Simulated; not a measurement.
Coupled-cluster diagnostics for the cluster Cu₃S⁺ (the lowest singlet isomer of a short search).

Geometry of the singlet (PBE0-D4/def2-SVP):

| atom | x (Å) | y (Å) | z (Å) |
| --- | --- | --- | --- |
| Cu1 | 0.8127 | 1.3137 | -0.4404 |
| Cu2 | 0.8922 | -1.3284 | 0.1410 |
| Cu3 | -1.4033 | -0.2078 | -0.7534 |
| S4 | -0.3015 | 0.2226 | 1.0529 |

Correlated methods freeze 32 core orbitals. The structure comes from a short search, and lower isomers may exist.

(1) Estimate the CCSD(T) correlation energy, the shares of MP2 and (T), T1 and the reference's ⟨S²⟩ for: charge 1, singlet, own geometry in def2-TZVPP; and the rough time on 4 threads of Intel Xeon 6975P-C on a shared host.

## Answers

(1) 
| state | basis | correlation (eV) | MP2 share (%) | (T) share (%) | T1 | ⟨S²⟩ (pure) | wall time |
| --- | --- | --- | --- | --- | --- | --- | --- |
| charge 1, singlet, own geometry | def2-TZVPP | -42.490 | 108.2 | 4.6 | 0.031 | 0.00 (0.00) | 21 s |
Customary marks for T1 are 0.02 (closed shells), 0.045 (open shells) and about 0.05 (3d metals). T1 exceeds 0.02 in 1 of 1 rows and 0.045 in 0; the higher it lies, the less the single-reference result can be trusted.
